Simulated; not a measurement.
Gas-phase electronic energies from the program, PBE0-D4/def2-TZVP geometries. CCSD(T)/CBS adds triple-zeta CCSD(T) − MP2 to the extrapolated MP2 energy (def2 sets, frozen cores). This one scheme is used for every species. DFT in def2-TZVPP. B3LYP here is the variant with VWN-RPA as its local correlation; programs differ in this. Each species was taken in one conformer, which may not be the lowest.

Reaction (ligand exchange at the Si–N bond): `N[SiH2]CF` + H₂S → `FC[SiH2]S` + NH₃

```tsv
level	ΔE (kJ/mol)	difference from CCSD(T)/CBS
revPBE-D4	-20.5	-8.0
PBE0-D4	-18.1	-5.6
r2SCANh-D4	-14.8	-2.3
CAM-B3LYP-D4	-5.1	7.4
ωB97M-V	-10.5	2.0
revPBE	-20.3	-7.8
BLYP	-9.5	3.0
r2SCAN	-14.9	-2.4
B3LYP	-8.0	4.5
BHLYP	-4.7	7.8
CAM-B3LYP	-3.6	8.9
CCSD/def2-SVP	-6.6	5.9
CCSD(T)/def2-SVP	-8.2	4.3
SCS-MP2/def2-TZVPP	-8.7	3.8
CCSD(T)/def2-TZVPP	-10.2	2.3
HF/CBS(def2)	0.1	12.6
CCSD(T)/CBS	-12.5	0
```

Largest T1 diagnostic among the species: 0.011.

In def2-TZVPP, CCSD(T) changes the Hartree–Fock value by −9.3 kJ/mol (the triples alone add −2.5 kJ/mol) and MP2 changes it by −11.7 kJ/mol. At CCSD(T), def2-SVP lies +4.3 kJ/mol from the extrapolated value and def2-TZVPP +2.3 kJ/mol. Leaving LDA and LC-ωPBE aside and taking each functional with its dispersion term where it has one, the values spread over 15.4 kJ/mol, from revPBE-D4 to CAM-B3LYP-D4. LDA lies +5.4 kJ/mol from PBE without D4.

CCSD(T)/CBS has its own doubt, a few kJ/mol and more with outer-core shells, so smaller differences from it don't rank the levels.

Wall-clock times of runs on species here (3 to 10 atoms): revPBE-D4/def2-TZVPP single point (4 runs), 0.15 to 2.2 s each; CAM-B3LYP-D4/def2-TZVPP single point (4 runs), 0.25 to 3.5 s each; B97M-V/def2-TZVPP single point (4 runs), 0.55 to 12 s each; PBE0-D4/def2-TZVP vibrational analysis (4 runs), 2.9 s to 2.2 min each. They ran on 2 threads of AMD EPYC 7R13 or Arm Neoverse V2 (where recorded). Some hosts were shared, and the program was a development build.
